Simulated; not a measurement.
```yaml
crystal:
  periodic: [true, true, true]
  atoms:
    - {symbol: Si, position_ang: [-1.362502, 1.363233, -1.365959]}
    - {symbol: Si, position_ang: [1.367419, -1.363854, -1.360367]}
    - {symbol: Si, position_ang: [-1.363940, -1.362951, 1.364907]}
    - {symbol: Ge, position_ang: [1.365554, 1.370197, 1.368365]}
    - {symbol: Si, position_ang: [-2.708500, 0.002590, 0.001160]}
    - {symbol: Si, position_ang: [0.005384, -2.708832, 0.006373]}
    - {symbol: Si, position_ang: [0.004657, -0.000860, -2.708466]}
    - {symbol: Si, position_ang: [-0.017790, 2.738969, -0.017195]}
    - {symbol: Si, position_ang: [2.738640, -0.011248, -0.014841]}
    - {symbol: Si, position_ang: [-0.016679, -0.014844, 2.738809]}
    - {symbol: H, position_ang: [-2.238494, 2.207902, -2.244252]}
    - {symbol: H, position_ang: [2.215122, -2.240536, -2.235041]}
    - {symbol: H, position_ang: [-2.240928, -2.239009, 2.210861]}
    - {symbol: H, position_ang: [2.255040, 2.262274, 2.259453]}
    - {symbol: H, position_ang: [-3.582665, -0.858739, -0.859033]}
    - {symbol: H, position_ang: [-3.589025, 0.860884, 0.857860]}
    - {symbol: H, position_ang: [-0.853083, -3.585106, -0.854534]}
    - {symbol: H, position_ang: [0.862499, -3.587255, 0.866404]}
    - {symbol: H, position_ang: [-0.856388, -0.863876, -3.580156]}
    - {symbol: H, position_ang: [0.861497, 0.854763, -3.591415]}
    - {symbol: H, position_ang: [0.839591, 3.616549, -0.876616]}
    - {symbol: H, position_ang: [-0.880839, 3.614961, 0.838180]}
    - {symbol: H, position_ang: [3.611540, 0.847626, -0.877573]}
    - {symbol: H, position_ang: [3.619373, -0.868170, 0.841797]}
    - {symbol: H, position_ang: [-0.877024, 0.840984, 3.616981]}
    - {symbol: H, position_ang: [0.841540, -0.875609, 3.614276]}
basis:
  gaussian: {orbitals: def2-mTZVPP}
magnetization: {spin_polarized: true, initial_magnetization: 2}
hamiltonian: {xc: {name: PBE}, dispersion: d4}
scf: {lower_state_search: full}
output: {forces: true}
```

```sh
$ dft run in.yaml --threads 4 --pin off --events-out ev --progress --plain --max-ram 6963MiB
```

Shortened log:

```
Error: YAML parse error: error: line 2 column 3: crystal: missing field `lattice` (a structure is typed as `lattice` and `atoms`, a molecule's as `atoms` in Å alone, or read from a run's directory, `checkpoint`)
 --> <input>:2:3
1 | crystal:
2 |   periodic: [true, true, true]
3 |   atoms:
4 |     - {symbol: Si, position_ang: [-1.362502, 1.363233, -1.365959]}
```

In this input the species is marked periodic without a cell. The input was rejected before any iteration.

Cost: the calculation behind this (26 atoms in its input) lasted 0.05 s of wall time on 4 threads of Arm Neoverse V1. The host was shared, so the time is rough. The program was a development build.
